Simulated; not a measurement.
A structure relaxed at PBE-D4/def2-SVP, charge 0, triplet:

```xyz
46

C     1.432    1.134   -2.114
C    -0.717    0.865   -3.394
C    -0.641    2.243   -1.292
O     0.299    0.333   -0.117
C    -1.831    0.006   -1.282
C     1.555    0.596    3.666
C    -0.891   -0.119    3.179
C     0.239   -1.100   -2.105
C    -1.090   -2.178   -0.245
C     1.871   -1.509    2.214
C     0.137    1.840   -2.559
C     1.053   -0.090   -1.267
C     2.296   -0.109    2.496
C    -1.055   -0.386   -2.562
C    -0.936    0.974   -0.478
C    -2.230   -1.242   -0.470
C     0.110    1.022    3.372
C    -0.085   -2.390   -1.327
H     2.033    0.814   -2.992
H     2.063    1.819   -1.510
H    -0.168    0.569   -4.314
H    -1.654    1.364   -3.723
H    -0.044    2.945   -0.673
H    -1.591    2.755   -1.554
H    -0.660   -0.712    2.272
H    -2.753    0.559   -1.565
H     2.139    1.503    3.939
H     1.577   -0.062    4.564
H    -1.926    0.270    3.073
H    -0.885   -0.813    4.046
H     0.849   -1.363   -2.997
H    -1.111   -2.860    0.618
H     1.195   -1.741    1.377
H     2.106   -2.315    2.929
H     0.381    2.741   -3.160
H     1.956   -0.580   -0.847
H     2.169    0.513    1.585
H     3.383   -0.098    2.751
H    -1.671   -1.088   -3.168
H    -1.418    1.226    0.489
H    -2.688   -0.940    0.497
H    -3.051   -1.757   -1.036
H     0.107    1.671    2.468
H    -0.234    1.668    4.210
H     0.848   -2.837   -0.920
H    -0.466   -3.139   -2.072
```

(1) Give its formula.

(2) Summarise the bond lengths by kind (pairs closer than 1.2 times the sum of covalent radii, bridged metal pairs left out).

Answers

(1) C₁₇H₂₈O.

(2) 18 × C–C 1.49 to 1.55 Å; 2 × C–O 1.44 Å; 28 × C–H 1.10 to 1.12 Å.

In the triplet geometry the species has come apart into loosely held pieces. The relaxation made no stability test and no search for a lower SCF solution. At PBE-D4/def2-SVP a singlet of charge 0 lies 3.36 eV below the triplet, each at its own geometry.

Cost: the PBE-D4/def2-SVP relaxation behind this (46 atoms in its input) took 3.1 min (wall time) on one NVIDIA H100 GPU, with 2 threads of AMD EPYC 7R13. Launch command: `dft run in.yaml --threads 2 --pin off --events-out ev --progress --plain --max-ram 22528MiB --backend cuda --devices 0, --max-vram 18GiB`. The host and GPU were shared, so the time is rough. The program was a development build.
